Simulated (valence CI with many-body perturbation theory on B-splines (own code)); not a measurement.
Results of a calculation; reference values are marked as such.
# Lv11+: what each term of the Hamiltonian does

Level of theory: relativistic CI+MBPT: five valence electrons over a frozen Dirac-Fock core [Rn] 5f14, radial functions for each j: 7 s, 7 p, 8 d, 6 f, 4 g, 1 h, with the one-electron correlation potential Σ1, the two-electron term Σ2, the three-electron term Σ3, Breit, model QED; selected CI, second order for the rest, scaled by the run's own slope (own B-spline code, finite nucleus).

No measured levels were compared; by estimate terms of the open shell hold to 2 to 4 % of their energy, and close levels can change places. Core correlation moves these levels by up to 17000 cm⁻¹, and in measured spectra 5 to 20 % of such shifts remained as error; rates that hang on mixing are uncertain with them. Among the levels kept, up to 610 cm⁻¹ of a level comes from second order outside the variational space, and about a tenth of that is noise between levels of different J, which matters for small intervals. Only levels of the ground parity were solved; by the run's estimate the other parity begins above the list, which can be wrong where configurations are misplaced. The start configuration was taken from a lighter ion of the sequence.

Each rung adds one term. CI alone is the Dirac-Coulomb CI over the frozen core; QED comes last and gives the full result, which names the levels. Energies are above (6d3/2^4 6d5/2) J=5/2 on the same rung, in cm⁻¹.

Levels are named by their leading jj configuration (3d3/2^4 stands for four electrons in 3d with j = 3/2), which in mixed levels can hold well under half, so a name can repeat and another be missing. Letters in brackets count levels of one name in rising energy.

```csv
Level,CI alone
(6d3/2^3 6d5/2^2) J=5/2 [a],39438
(6d3/2^3 6d5/2^2) J=7/2 [a],53357
(6d3/2^3 6d5/2^2) J=3/2 [a],53953
(6d3/2^3 6d5/2^2) J=11/2,57287
(6d3/2^3 6d5/2^2) J=9/2,61122
(6d3/2^3 6d5/2^2) J=5/2 [b],62635
(6d3/2^3 6d5/2^2) J=1/2,63997
(6d3/2^3 6d5/2^2) J=7/2 [b],69319
(6d3/2^3 6d5/2^2) J=3/2 [b],82700
(6d3/2^2 6d5/2^3) J=5/2 [a],91782
(6d3/2^2 6d5/2^3) J=7/2 [a],101021
(6d3/2^2 6d5/2^3) J=11/2,104241
(6d3/2^2 6d5/2^3) J=9/2 [a],105065
(6d3/2^2 6d5/2^3) J=1/2 [a],105767
(6d3/2^2 6d5/2^3) J=3/2 [a],108794
(6d3/2^2 6d5/2^3) J=5/2 [b],110335
```

Q: What do these energies become with core correlation, Breit and QED?

A: (6d3/2^3 6d5/2^2) J=5/2 [a] 42500 (+3062); (6d3/2^3 6d5/2^2) J=7/2 [a] 56040 (+2682); (6d3/2^3 6d5/2^2) J=3/2 [a] 57302 (+3348); (6d3/2^3 6d5/2^2) J=11/2 59898 (+2611); (6d3/2^3 6d5/2^2) J=9/2 63660 (+2539); (6d3/2^3 6d5/2^2) J=5/2 [b] 65693 (+3058); (6d3/2^3 6d5/2^2) J=1/2 67792 (+3796); (6d3/2^3 6d5/2^2) J=7/2 [b] 71993 (+2674); (6d3/2^3 6d5/2^2) J=3/2 [b] 87130 (+4430); (6d3/2^2 6d5/2^3) J=5/2 [a] 98369 (+6587); (6d3/2^2 6d5/2^3) J=7/2 [a] 107125 (+6104); (6d3/2^2 6d5/2^3) J=11/2 110150 (+5910); (6d3/2^2 6d5/2^3) J=9/2 [a] 111041 (+5976); (6d3/2^2 6d5/2^3) J=1/2 [a] 112528 (+6761); (6d3/2^2 6d5/2^3) J=3/2 [a] 116200 (+7407); (6d3/2^2 6d5/2^3) J=5/2 [b] 116898 (+6563).

Q: How does the ionisation energy move along the ladder, and which term matters most?

A: CI alone 176.43, + Σ1 178.08, + Σ2 179.37, + Σ3 179.34, + Breit 179.32, + QED 179.34 eV. The largest step is Σ1, 1.65 eV.

The calculation behind this took 12 min of wall time on one thread of Intel Xeon at 2.3 GHz. The host was shared with other jobs.
